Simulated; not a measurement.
Consider the substitution at a C–Se bond: `N=C(N)[Se][SiH3]` + NH₃ → `N=C(N)N` + `[SiH3][SeH]`.

Computed with an electronic-structure code on PBE0-D4/def2-TZVP structures; ΔE is electronic, products minus reactants. CBS: MP2 limit from def2 TZ/QZ plus the TZ coupled-cluster correction, frozen cores. This one scheme is used for every species. For Se outer-core shells are correlated without core-valence functions, which leaves a few kJ/mol of doubt a bond. Scalar relativity is left out up to krypton. One conformer a species, not always the lowest.

`N=C(N)[Se][SiH3]`:

Cartesian coordinates in Å:
```
N -0.685 1.430 0.599
C 0.388 1.051 0.054
N 1.098 1.847 -0.788
Se 1.319 -0.656 0.340
Si -0.568 -1.924 0.259
H -1.036 0.782 1.294
H 1.693 1.414 -1.471
H 0.651 2.713 -1.047
H -1.506 -1.555 1.351
H -0.101 -3.318 0.456
H -1.253 -1.782 -1.048
```

NH₃:

```xyz
4

N     0.209    0.175   -0.070
H    -0.028   -0.449   -0.831
H     0.453   -0.404    0.724
H    -0.634    0.678    0.176
```

`N=C(N)N`:

Cartesian coordinates in Å:
```
N 0.522 1.014 -1.020
C 0.106 0.205 -0.129
N 0.204 0.533 1.210
N -0.457 -1.048 -0.325
H 0.283 0.698 -1.954
H 0.750 1.369 1.347
H 0.480 -0.224 1.815
H -1.180 -1.296 0.332
H -0.709 -1.251 -1.278
```

`[SiH3][SeH]`:

Cartesian coordinates in Å:
```
Si 0.347 0.224 0.401
Se -1.595 -0.600 -0.461
H 1.426 -0.794 0.379
H 0.019 0.583 1.802
H 0.801 1.427 -0.339
H -0.998 -0.841 -1.782
```

CCSD(T)/CBS gives -2.2 kcal/mol.

(1) Another level gave -0.7 kcal/mol. Which?
A. CCSD/def2-TZVPP
B. HF/def2-TZVPP
C. MP2/def2-TZVPP
D. SCS-MP2/def2-TZVPP

Largest T1 diagnostic among the species: 0.013.

## Answers

(1) C. MP2/def2-TZVPP -0.7, CCSD/def2-TZVPP -4.4, SCS-MP2/def2-TZVPP -2.1, HF/def2-TZVPP -11.1 kcal/mol.

From PBE to PBE0 (25 % exact exchange), in def2-TZVPP and without D4, ΔE moves by −2.3 kcal/mol. The D4 term adds +2.5 kcal/mol with B3LYP and +1.4 kcal/mol with PBE0; it sums over pairs of atoms, weighted by their polarisabilities, and B3LYP, whose exchange is more repulsive, gets the larger term. In def2-TZVPP, CCSD(T) changes the Hartree–Fock value by +8.5 kcal/mol (the triples alone add +1.8 kcal/mol) and MP2 changes it by +10.4 kcal/mol.

B3LYP here is the variant with VWN-RPA as its local correlation; programs differ in this.

CCSD(T)/CBS has its own doubt, a few kJ/mol and more with outer-core shells, so smaller differences from it don't rank the levels.

Wall-clock times of runs on species here (4 to 11 atoms): PBE0-D4/def2-TZVPP single point (4 runs), 0.46 to 14 s each on 2 to 4 threads; PBE0-D4/def2-TZVP relaxation (4 runs), 2.4 s to 3.5 min each on 2 to 4 threads; PBE0-D4/def2-TZVP vibrational analysis (3 runs), 7.5 to 93 s each on 2 threads; CCSD(T)/def2-TZVPP single point (4 runs), 1.6 s to 7 min each on 2 to 4 threads. They ran on various AMD EPYC, Arm Neoverse and Intel Xeon processors (where recorded). Some hosts were shared, and the program was a development build.
